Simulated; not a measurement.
Reactions of `BCCN`.

Calculated with an electronic-structure code (gas phase, PBE0-D4/def2-TZVP geometries, no zero-point term in ΔE). CBS: MP2 limit from def2 TZ/QZ plus the TZ coupled-cluster correction, frozen cores. This one scheme is used for every species, atoms too. DFT in def2-TZVPP. Open shells (•) are unrestricted, without spin–orbit coupling. Spin–orbit coupling would lower the free atoms: a little for B, C. Each species was taken in one conformer, which may not be the lowest.

```
                               reaction  MP2/CBS(def2) (kJ/mol)  PBE-D4 (kJ/mol)  CCSD/CBS(def2) (kJ/mol)  r2SCAN-D4 (kJ/mol)  CCSD(T)/CBS(def2) (kJ/mol)
`BCCN` + `C=C(N)O` → `BOC(=C)N` + `CCN`                    -126             -127                     -126                -127                        -128
         `BCCN` → B• + 2 C• + 8 H• + N•                    4410             4463                     4326                4388                        4375
                      `BCCN` → `BN(C)C`                    -132             -135                     -128                -132                        -131
                      `BCCN` → `CB(C)N`                    -275             -273                     -268                -278                        -269
          `BCCN` + `BO` → `BOCN` + `BC`                      12                1                        9                   0                           8
          `BCCN` + `BN` → `BNCCN` + BH₃                      61               67                       61                  67                          61
    `BCCN` + `N=C=O` → `BN=C=O` + `CCN`                    -115             -114                     -113                -115                        -112
                        `BCCN` → `CBNC`                    -197             -201                     -193                -201                        -195
           `BCCN` + HCl → `BCCCl` + NH₃                     -25              -20                      -20                 -21                         -21
```

Largest T1 diagnostic: 0.018, for `N=C=O`.

Wall times of runs on species here (2 to 14 atoms): PBE0-D4/def2-TZVPP single point (18 runs), 0.2 to 6 s each on 2 to 4 threads; PBE-D4/def2-TZVPP single point (18 runs), 0.25 to 6.5 s each on 2 to 4 threads; r2SCAN-D4/def2-TZVPP single point (18 runs), 0.6 to 10 s each on 2 to 4 threads; PBE0-D4/def2-TZVP relaxation (18 runs), 0.65 to 45 s each on 2 to 4 threads; CCSD(T)/def2-TZVPP single point (18 runs), 0.25 s to 7.2 min each on 2 to 4 threads; PBE0-D4/def2-TZVP vibrational analysis (16 runs), 1.5 s to 5 min each on 2 threads. They ran on various AMD EPYC and Arm Neoverse processors (where recorded). Some hosts were shared with other jobs. The program was a development build.
